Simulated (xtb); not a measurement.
xtb input (GFN2-xTB):

```bash
xtb mol.xyz --gfn 2 --sp --chrg 0 --uhf 1
```
mol.xyz:
```
9

C      1.57040445    -0.04344652    -0.03036290
C      0.10254150     0.01244007     0.02963912
C     -0.99963939     0.60743053     0.41802307
C     -1.14161655    -0.63894360    -0.32741303
H      1.92022337    -0.98806657     0.39556240
H      1.90552433    -0.02517291    -1.07068165
H      2.03366708     0.78345207     0.50775717
H     -1.47187100     1.42186046     0.93870261
H     -1.57768374    -0.81695595    -1.31065798
```

Output:

```
           -------------------------------------------------
          |                Calculation Setup                |
           -------------------------------------------------

           -------------------------------------------------
          |                 G F N 2 - x T B                 |
           -------------------------------------------------

        Reference                      10.1021/acs.jctc.8b01176
      * Hamiltonian:
        H0-scaling (s, p, d)           1.850000    2.230000    2.230000
        zeta-weighting                 0.500000
      * Dispersion:
        s8                             2.700000
        a1                             0.520000
        a2                             5.000000
        s9                             5.000000
      * Repulsion:
        kExp                           1.500000    1.000000
        rExp                           1.000000
      * Coulomb:
        alpha                          2.000000
        third order                    shell-resolved
        anisotropic                    true
        a3                             3.000000
        a5                             4.000000
        cn-shift                       1.200000
        cn-exp                         4.000000
        max-rad                        5.000000

          ...................................................
          :                      SETUP                      :
          :.................................................:
          :  # basis functions                  21          :
          :  # atomic orbitals                  21          :
          :  # shells                           13          :
          :  # electrons                        21          :
          :  max. iterations                   250          :
          :  Hamiltonian                  GFN2-xTB          :
          :  restarted?                      false          :
          :  GBSA solvation                  false          :
          :  PC potential                    false          :
          :  electronic temp.          300.0000000     K    :
          :  accuracy                    1.0000000          :
          :  -> integral cutoff          0.2500000E+02      :
          :  -> integral neglect         0.1000000E-07      :
          :  -> SCF convergence          0.1000000E-05 Eh   :
          :  -> wf. convergence          0.1000000E-03 e    :
          :  Broyden damping             0.4000000          :
          :  net charge                          0          :
          :  unpaired electrons                  1          :
          ...................................................

 iter      E             dE          RMSdq      gap      omega  full diag
   1    -11.0975823 -0.110976E+02  0.407E+00    2.40       0.0  T
   2    -11.1206419 -0.230596E-01  0.249E+00    1.16       1.0  T
   3    -11.1232107 -0.256876E-02  0.149E+00    1.95       1.0  T
   4    -11.1281235 -0.491288E-02  0.591E-01    1.70       1.0  T
   5    -11.1304024 -0.227889E-02  0.197E-01    1.60       1.0  T
   6    -11.1306378 -0.235400E-03  0.433E-02    1.63       1.0  T
   7    -11.1306383 -0.461841E-06  0.205E-02    1.63       1.6  T
   8    -11.1306384 -0.118924E-06  0.161E-03    1.63      20.6  T
   9    -11.1306384 -0.454230E-09  0.757E-04    1.63      44.1  T
  10    -11.1306384 -0.957124E-09  0.128E-04    1.63     260.9  T

   *** convergence criteria satisfied after 10 iterations ***

         #    Occupation            Energy/Eh            Energy/eV
      -------------------------------------------------------------
         1        2.0000           -0.6452739             -17.5588
       ...           ...                  ...                  ...
         5        2.0000           -0.5030457             -13.6886
         6        2.0000           -0.4965089             -13.5107
         7        2.0000           -0.4867857             -13.2461
         8        2.0000           -0.4470836             -12.1658
         9        2.0000           -0.4199009             -11.4261
        10        2.0000           -0.4028658             -10.9625
        11        1.0000           -0.2676330              -7.2827 (HOMO)
        12                         -0.2077558              -5.6533 (LUMO)
        13                         -0.0026258              -0.0715
        14                          0.0961479               2.6163
        15                          0.0991635               2.6984
        16                          0.1670169               4.5448
       ...                                ...                  ...
        21                          0.8409750              22.8841
      -------------------------------------------------------------
                  HL-Gap            0.0598772 Eh            1.6293 eV
             Fermi-level           -0.2864719 Eh           -7.7953 eV

 SCC (total)                   0 d,  0 h,  0 min,  0.004 sec
 SCC setup                      ...        0 min,  0.000 sec (  2.776%)
 Dispersion                     ...        0 min,  0.000 sec (  1.612%)
 classical contributions        ...        0 min,  0.000 sec (  0.596%)
 integral evaluation            ...        0 min,  0.000 sec ( 11.763%)
 iterations                     ...        0 min,  0.002 sec ( 56.058%)
 molecular gradient             ...        0 min,  0.001 sec ( 22.309%)
 printout                       ...        0 min,  0.000 sec (  4.644%)

         :::::::::::::::::::::::::::::::::::::::::::::::::::::
         ::                     SUMMARY                     ::
         :::::::::::::::::::::::::::::::::::::::::::::::::::::
         :: total energy             -10.925570961798 Eh    ::
         :: gradient norm              0.048071098150 Eh/a0 ::
         :: HOMO-LUMO gap              1.629342304198 eV    ::
         ::.................................................::
         :: SCC energy               -11.130636840482 Eh    ::
         :: -> isotropic ES            0.003706100959 Eh    ::
         :: -> anisotropic ES          0.001856322891 Eh    ::
         :: -> anisotropic XC          0.009450100580 Eh    ::
         :: -> dispersion             -0.003782606154 Eh    ::
         :: repulsion energy           0.205065878684 Eh    ::
         :: add. restraining           0.000000000000 Eh    ::
         :: total charge               0.000000000000 e     ::
         :::::::::::::::::::::::::::::::::::::::::::::::::::::

           -------------------------------------------------
          |                Property Printout                |
           -------------------------------------------------

    * Orbital Energies and Occupations

         #    Occupation            Energy/Eh            Energy/eV
      -------------------------------------------------------------
         1        2.0000           -0.6452739             -17.5588
         2        2.0000           -0.6135041             -16.6943
         3        2.0000           -0.5477721             -14.9056
         4        2.0000           -0.5353333             -14.5672
         5        2.0000           -0.5030457             -13.6886
         6        2.0000           -0.4965089             -13.5107
         7        2.0000           -0.4867857             -13.2461
         8        2.0000           -0.4470836             -12.1658
         9        2.0000           -0.4199009             -11.4261
        10        2.0000           -0.4028658             -10.9625
        11        1.0000           -0.2676330              -7.2827 (HOMO)
        12                         -0.2077558              -5.6533 (LUMO)
        13                         -0.0026258              -0.0715
        14                          0.0961479               2.6163
Note: The following floating-point exceptions are signalling: IEEE_UNDERFLOW_FLAG IEEE_DENORMAL
normal termination of xtb
        15                          0.0991635               2.6984
        16                          0.1670169               4.5448
        17                          0.2027194               5.5163
        18                          0.2363961               6.4327
        19                          0.2513744               6.8402
        20                          0.4529178              12.3245
        21                          0.8409750              22.8841
      -------------------------------------------------------------
                  HL-Gap            0.0598772 Eh            1.6293 eV
             Fermi-level           -0.2864719 Eh           -7.7953 eV

     #   Z          covCN         q      C6AA      α(0)
     1   6 C        3.751    -0.103    22.521     6.768
     2   6 C        2.938     0.040    27.110     8.539
     3   6 C        2.886    -0.033    28.828     8.802
     4   6 C        2.882    -0.129    31.294     9.171
     5   1 H        0.924     0.063     2.164     2.301
     6   1 H        0.924     0.058     2.218     2.329
     7   1 H        0.925     0.047     2.361     2.403
     8   1 H        0.926     0.040     2.444     2.444
     9   1 H        0.924     0.017     2.782     2.608

 Mol. C6AA /au·bohr⁶  :        818.860225
 Mol. C8AA /au·bohr⁸  :      19380.517253
 Mol. α(0) /au        :         45.365672

Wiberg/Mayer (AO) data.
largest (>0.10) Wiberg bond orders for each atom

 ---------------------------------------------------------------------------
     #   Z sym  total        # sym  WBO       # sym  WBO       # sym  WBO
 ---------------------------------------------------------------------------
     1   6 C    3.997 --     2 C    1.049     7 H    0.978     6 H    0.961
                             5 H    0.959
     2   6 C    3.923 --     3 C    1.734     4 C    1.104     1 C    1.049
     3   6 C    3.914 --     2 C    1.734     4 C    1.131     8 H    0.964
     4   6 C    3.278 --     3 C    1.131     2 C    1.104     9 H    0.972
     5   1 H    0.996 --     1 C    0.959
     6   1 H    0.997 --     1 C    0.961
     7   1 H    0.998 --     1 C    0.978
     8   1 H    0.998 --     3 C    0.964
     9   1 H    0.998 --     4 C    0.972
 ---------------------------------------------------------------------------

Topologies differ in total number of bonds
Writing topology from bond orders to xtbtopo.mol

molecular dipole:
                 x           y           z       tot (Debye)
 q only:        0.501       0.158       0.065
   full:        0.607       0.427      -0.029       1.887
molecular quadrupole (traceless):
                xx          xy          yy          xz          yz          zz
 q only:        0.668      -0.952      -0.376      -0.393       0.171      -0.292
  q+dip:        0.770      -2.494      -0.840      -0.232       1.350       0.070
   full:        0.178      -2.173      -0.801      -0.142       0.376       0.623

           -------------------------------------------------
          | TOTAL ENERGY              -10.925570961798 Eh   |
          | GRADIENT NORM               0.048071098150 Eh/α |
          | HOMO-LUMO GAP               1.629342304198 eV   |
           -------------------------------------------------

------------------------------------------------------------------------
------------------------------------------------------------------------
 total:
 SCF:
```
